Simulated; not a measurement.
Ra XXI, configuration [Xe] 4f14. Calculated with a radial shooting solver on a logarithmic mesh with Libxc functionals: scalar-relativistic Kohn-Sham, exchange-only LDA, spin-polarised, spherical densities, point nucleus.

Unscreened Slater integrals over Kohn-Sham orbitals (eV). They are taken over the spin-up orbitals.

\begin{tabular}{lr}
integral & value \\ \hline
F0(5p,5p) & 32.062 \\
F2(5p,5p) & 17.380 \\
F0(5p,5s) & 33.427 \\
G1(5p,5s) & 22.442 \\
F0(5p,4f) & 39.135 \\
F2(5p,4f) & 12.787 \\
G2(5p,4f) & 4.1199 \\
G4(5p,4f) & 3.7795 \\
F0(5p,4d) & 39.143 \\
F2(5p,4d) & 12.889 \\
G1(5p,4d) & 3.6297 \\
G3(5p,4d) & 3.6856 \\
F0(5s,5s) & 35.081 \\
F0(5s,4f) & 42.070 \\
G3(5s,4f) & 5.0939 \\
F0(5s,4d) & 42.082 \\
G2(5s,4d) & 4.8767 \\
F0(4f,4f) & 65.046 \\
F2(4f,4f) & 33.442 \\
F4(4f,4f) & 21.566 \\
F6(4f,4f) & 15.694 \\
F0(4f,4d) & 64.166 \\
F2(4f,4d) & 31.945 \\
F4(4f,4d) & 20.709 \\
G1(4f,4d) & 35.290 \\
G3(4f,4d) & 23.365 \\
G5(4f,4d) & 16.874 \\
F0(4d,4d) & 64.149 \\
F2(4d,4d) & 32.707 \\
F4(4d,4d) & 22.063 \\
\end{tabular}

The calculation behind this took 0.26 s (wall time) on one thread (processor not recorded).
